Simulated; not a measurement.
A set of 12 reactions (group exchange), with CCSD(T)/CBS values in kJ/mol:

```csv
reaction,ΔE
`[NH2][Al]([SiH3])[CH2][SiH3]` + `NCOCO` → `NCOC[SiH3]` + `[NH2][Al]([OH])[CH2][SiH3]`,-173.9
`[F][AlH][GeH3]` + CH₄ → `[CH3][AlH][GeH3]` + H–F,193.0
`[OH][GeH2][O][SiH](O)O` + CH₄ → `C[SiH](O)[O][GeH2][OH]` + H₂O,118.3
`CS[SiH2]BO` + `BC` → `BC[SiH2]BO` + CH₃SH,40.1
`OBBS` + `CC` → `CCBBO` + H₂S,107.4
`[SiH3]CC[SiH2][SiH2][GaH2]` + `OF` → `F[SiH2][GaH2]` + `O[SiH2]CC[SiH3]`,-599.6
`CC#[C][SnH3]` + `[AlH2][CH2][GeH3]` → `[CH3][AlH][CH2][GeH3]` + `C#[C][SnH3]`,-22.2
`ClB(Cl)[SeH]` + `C[O][AlH2]` → `C[O][AlH][SeH]` + `ClBCl`,-65.6
`CC1NB1N` + `CCC=O` → `CC1BN1` + `CC(N)C=O`,152.2
`C[N](C)[AlH][F]` + `OCN[SiH3]` → `[F][AlH][NH][SiH3]` + `CN(C)CO`,-33.2
`CO[Si](C)(N)F` + `C=C` → `C=C[Si](N)(F)OC` + CH₄,-5.3
`C=NBF` + `[NH2][AlH2]` → `C=N[BH][AlH][NH2]` + H–F,123.6
```

Gas-phase electronic energies from the program, PBE0-D4/def2-TZVP geometries. CBS: MP2 limit from def2 TZ/QZ plus the TZ coupled-cluster correction, frozen cores. This one scheme is used for every species. Functionals use def2-TZVPP. B3LYP here is the variant with VWN-RPA as its local correlation; programs differ in this. def2 core potentials past Kr. For Ga, Ge, Se, Sn outer-core shells are correlated without core-valence functions, which leaves a few kJ/mol of doubt a bond. Scalar relativity is left out up to krypton. Each species was taken in one conformer, which may not be the lowest. Close contacts that the SMILES don't draw, and that count in the energies: H···Ga 2.03 Å in `[SiH3]CC[SiH2][SiH2][GaH2]`.

Q: Give the mean, mean absolute and largest difference (level minus CCSD(T)/CBS, kJ/mol) for: PBE-D4, PBE0-D4, B3LYP-D4, ωB97X-V, B2PLYP, PBE, B3LYP, HF/def2-TZVPP, MP2/def2-TZVPP, CCSD/def2-TZVPP, SCS-MP2/def2-QZVPP, HF/CBS(def2), MP2/CBS(def2), CCSD/CBS(def2). (Best estimate.)

A: Computed: 
```json
{"level": "PBE-D4", "mean": "7.5", "mean absolute": "13.6", "largest": "68.7"}
{"level": "PBE0-D4", "mean": "5.4", "mean absolute": "8.8", "largest": "39.5"}
{"level": "B3LYP-D4", "mean": "5.3", "mean absolute": "5.8", "largest": "17.5"}
{"level": "ωB97X-V", "mean": "4.4", "mean absolute": "4.8", "largest": "14.3"}
{"level": "B2PLYP", "mean": "3.2", "mean absolute": "5.8", "largest": "-14.1"}
{"level": "PBE", "mean": "7.4", "mean absolute": "11.5", "largest": "52.3"}
{"level": "B3LYP", "mean": "5.1", "mean absolute": "6.8", "largest": "14.1"}
{"level": "HF/def2-TZVPP", "mean": "2.5", "mean absolute": "19.8", "largest": "-87.1"}
{"level": "MP2/def2-TZVPP", "mean": "-0.7", "mean absolute": "5.0", "largest": "-20.5"}
{"level": "CCSD/def2-TZVPP", "mean": "1.5", "mean absolute": "3.4", "largest": "11.7"}
{"level": "SCS-MP2/def2-QZVPP", "mean": "-0.3", "mean absolute": "6.6", "largest": "-29.9"}
{"level": "HF/CBS(def2)", "mean": "1.7", "mean absolute": "20.7", "largest": "-95.3"}
{"level": "MP2/CBS(def2)", "mean": "-2.7", "mean absolute": "5.6", "largest": "-31.7"}
{"level": "CCSD/CBS(def2)", "mean": "-0.5", "mean absolute": "3.5", "largest": "-17.1"}
```

The largest T1 diagnostic in the set is 0.017, for `C=N[BH][AlH][NH2]` (customary mark 0.02).

CCSD(T)/CBS is a level of theory with its own doubt, and the functionals carry their triple-zeta basis error, so these figures describe this set and don't rank the functionals.

Wall-clock times of runs on species here (2 to 19 atoms): PBE-D4/def2-TZVPP single point (45 runs), 0.2 to 5.5 s each on 2 to 4 threads, plus one NVIDIA H100 GPU for 7 of the runs; B3LYP-D4/def2-TZVPP single point (45 runs), 0.25 to 9.5 s each on 2 to 4 threads, plus one NVIDIA H100 GPU for 7 of the runs; wB97X-V/def2-TZVPP single point (45 runs), 0.4 to 15 s each on 2 to 4 threads, plus one NVIDIA H100 GPU for 7 of the runs; MP2/def2-QZVPP single point (33 runs), 3.8 to 47 s each on 2 to 4 threads, plus one NVIDIA H100 GPU for 7 of the runs; PBE0-D4/def2-TZVP relaxation (45 runs), 0.6 s to 1.8 min each on 2 to 4 threads, plus one NVIDIA H100 GPU for 7 of the runs; PBE0-D4/def2-TZVP vibrational analysis (30 runs), 0.8 s to 3.4 min each on 2 to 4 threads, plus one NVIDIA H100 GPU for one of the runs. They ran on various AMD EPYC, Arm Neoverse and Intel Xeon processors (where recorded). Some hosts and some GPUs were shared with other jobs. The program was a development build.
